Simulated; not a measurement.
The gradient vanishes at this geometry of [NbCl5]+ (point group C2v).

```xyz
6

Nb     0.1962    -0.0412    -0.1233
Cl     2.0355    -0.4242    -1.2714
Cl     0.2544    -1.0475     2.0358
Cl    -1.3685     1.2815    -1.3403
Cl    -1.1823    -1.9772     0.0488
Cl     0.0645     2.2086     0.6505
```
Charge +1, spin multiplicity 4.

**Question.** Minimum or saddle, according to r2SCAN/def2-TZVP with def2 ECPs, unrestricted?

**Answer.** Minimum. Vibrational wavenumbers (cm⁻¹): 46, 82, 98, 103, 109, 204, 218, 286, 332, 353, 397, 489. At this level the state lies 56.4 kcal/mol above the end found at multiplicity 2. At this point <S²> = 3.76. Spin–orbit coupling is left out, which matters for heavy atoms.
